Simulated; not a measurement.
All-electron atom: Te+ in [Kr] 4d10 5s1.5 5p3.5 (fractional occupations, a model configuration).

Calculated with a radial shooting solver on a logarithmic mesh with Libxc functionals: scalar-relativistic Kohn-Sham, PBE, spin-unpolarised, spherical densities, finite nucleus; Fermi nuclear charge, rms radius 4.7423 fm.

Energy parts (hartree):
total: -6793.73546
kinetic: 7117.70093
electron-nucleus: -16416.08916
Hartree: 2679.87101
exchange-correlation: -175.21824

Orbitals (lengths in bohr, moments of r in powers of bohr; r(90%) holds 90 % of the orbital's charge):
orbital,occ.,eigenvalue (hartree),<r^2>,<r>,r(90%)
1s,2,-1162.631,0.001048,0.02781,0.0500
2s,2,-178.5979,0.01694,0.1199,0.185
2p,6,-160.3683,0.01340,0.1048,0.170
3s,2,-35.83091,0.1186,0.3221,0.473
3p,6,-29.90441,0.1189,0.3202,0.481
3d,10,-20.94270,0.1043,0.2968,0.467
4s,2,-6.40005,0.6606,0.7645,1.10
4p,6,-4.56345,0.7682,0.8208,1.20
4d,10,-1.88765,1.104,0.9694,1.49
5s,1.5,-0.87601,4.626,2.024,2.95
5p,3.5,-0.51431,6.928,2.465,3.65
5d,0,-0.14235,22.90,4.427,6.83
6s,0,-0.18456,31.09,5.266,7.57

The highest occupied level is 5p at -13.995 eV. The density falls to 0.001 e/bohr^3 at r = 4.29 bohr. The electron density at the nucleus is 2.35e+05 e/bohr^3 (large components only).

The calculation behind this took 0.11 s on one thread (processor not recorded).
